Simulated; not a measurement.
Reactions of C₄H₆ (`CC#CC`).

Computed with an electronic-structure code on PBE0-D4/def2-TZVP structures; ΔE is electronic, products minus reactants. CCSD(T)/CBS is the MP2 limit (def2-TZVPP, def2-QZVPP) plus CCSD(T) − MP2 in def2-TZVPP, frozen cores. This one scheme is used for every species. Functionals use def2-TZVPP. Elements past krypton have def2 core potentials. For Sn outer-core shells are correlated without core-valence functions, which leaves a few kJ/mol of doubt a bond. Each species was taken in one conformer, which may not be the lowest.

```csv
reaction,CCSD/CBS(def2) (eV),r2SCAN-D4 (eV)
`CC#CC` + `[OH][SnH2][SH]` → `[CH3][SnH]([OH])[SH]` + `C#CC`,-0.23,-0.13
`CC#CC` → `C#CCC`,0.20,0.28
`CC#CC` → `CC1C=C1`,1.14,1.07
`CC#CC` → `C1[C@H]2C[C@@H]12`,0.80,0.63
`CC#CC` → `C=C=CC`,0.19,0.06
`CC#CC` + `CCCCCC` → `CCCCC(C)C` + `C#CC`,0.09,0.16
```

**Question.** Give the CCSD(T)/CBS values in the same order. (Estimate.)

**Answer.** The program gave: -0.25, 0.20, 1.11, 0.78, 0.17, 0.08 eV.

Largest T1 diagnostic: 0.013, for `[OH][SnH2][SH]`.

Wall times of runs on species here: PBE0-D4/def2-TZVP vibrational analysis (8 runs), 21 s to 3.1 min each. They ran on 2 to 4 threads of various AMD EPYC, Arm Neoverse and Intel Xeon processors (where recorded). Some shared hosts; development build.
